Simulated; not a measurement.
All-electron atom: B4+ in 1s1.

All-electron calculation, non-relativistic Kohn-Sham, TASK exchange with Perdew-Wang LDA correlation, spin-polarised, spherical densities, point nucleus; open shells are filled with parallel spins first; meta-GGA in the generalised Kohn-Sham scheme. Program: a radial shooting solver on a logarithmic mesh with Libxc functionals.

Energy parts (eV):
part                    energy
total                 -341.251
kinetic                340.497
electron-nucleus      -680.635
Hartree                 42.490
exchange-correlation   -43.603

Orbitals (lengths in bohr, moments of r in powers of bohr; r(max) is where P^2 peaks; r(90%) holds 90 % of the orbital's charge):
orbital  occ.  eigenvalue (eV)  <1/r>   <r^2>  r(90%)  r(max)
1s up       1        -313.2529  5.003  0.1206   0.534  0.1994

The highest occupied level is 1s up at -313.25 eV. Summed over all electrons, <r^2> = 0.1206 bohr^2, which gives a Langevin (diamagnetic) susceptibility term of -0.0955 x 10^-6 cm^3/mol.

Run time: the run behind this needed 0.02 s on one thread (processor not recorded).
